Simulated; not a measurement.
The numbers below are computed, except where a source is named.
Species: neutral uranium. Configuration: [Rn] 5f3.5 6d0.5 7s2 (fractional occupations, a model configuration).

Level of theory: Dirac Kohn-Sham, PBEsol, spin-unpolarised, spherical densities, finite nucleus; open shells fill j = l - 1/2 first; Fermi nuclear charge, rms radius 5.8571 fm (a radial shooting solver on a logarithmic mesh with Libxc functionals).

Energy parts (eV):
part                       energy
total                  -763498.30
kinetic                 933442.45
electron-nucleus      -1969268.91
Hartree                 285160.16
exchange-correlation    -12832.01

Orbitals (lengths in bohr, moments of r in powers of bohr; r(max) is where P^2 peaks):
orbital,occ.,eigenvalue (eV),r(max),<r>
1s1/2,2,-115606.2,0.008134,0.01366
2s1/2,2,-21591.19,0.04859,0.05657
2p1/2,2,-20844.21,0.03465,0.04577
2p3/2,4,-17019.49,0.04358,0.05600
3s1/2,2,-5448.109,0.1371,0.1473
3p1/2,2,-5103.043,0.1268,0.1383
3p3/2,4,-4221.944,0.1446,0.1567
3d3/2,4,-3666.215,0.1112,0.1351
3d5/2,6,-3487.315,0.1159,0.1405
4s1/2,2,-1385.549,0.3052,0.3202
4p1/2,2,-1229.106,0.3010,0.3184
4p3/2,4,-999.3241,0.3355,0.3550
4d3/2,4,-747.6513,0.3232,0.3517
4d5/2,6,-705.3673,0.3332,0.3627
4f5/2,6,-374.5580,0.2833,0.3521
4f7/2,8,-363.5437,0.2877,0.3575
5s1/2,2,-305.6923,0.6345,0.6682
5p1/2,2,-244.8008,0.6527,0.6951
5p3/2,4,-190.4202,0.7248,0.7746
5d3/2,4,-100.8938,0.7845,0.8697
5d5/2,6,-92.8529,0.8083,0.8982
6s1/2,2,-45.9798,1.356,1.484
6p1/2,2,-28.5743,1.483,1.665
6p3/2,4,-19.9267,1.683,1.916
7s1/2,2,-4.0120,3.558,4.149
6d3/2,0.5,-2.1731,2.415,3.329
5f5/2,3.5,-2.0761,1.063,1.557
6d5/2,0,-1.7419,2.563,3.584
5f7/2,0,-1.3027,1.086,1.639

The highest occupied level is 5f5/2 at -2.076 eV. The electron density at the nucleus is 6.126e+06 e/bohr^3.

The calculation behind this took 0.16 s of wall time on one thread of Intel Xeon 6975P-C. The host was shared, so the time is rough.
